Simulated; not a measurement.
Coulomb parameter of the 5d shell of the rhenium ion Re2+ in the model configuration [Xe] 4f14 5d3 6p2, as a second difference U = [E(n + 1) + E(n - 1) - 2 E(n)] / (1)^2 with all orbitals relaxed. "Bare": the charge of the atom changes with n. "Screened": the 6p shell takes up the change at fixed total charge, which measures U(5d,5d) + U(6p,6p) - 2 U(5d,6p). All-electron calculation, scalar-relativistic Kohn-Sham, PBE, spin-unpolarised, spherical densities, finite nucleus; Fermi nuclear charge, rms radius 5.3698 fm. Program: a radial shooting solver on a logarithmic mesh with Libxc functionals. Estimate both.

Answer. U(bare) = 11.521 eV, U(screened by 6p) = 1.997 eV, against the Slater integral F0(5d,5d) = 14.862 eV with frozen orbitals.

Run times: 5 timed runs behind this took 0.15 s of wall time each, on one thread (processor not recorded).
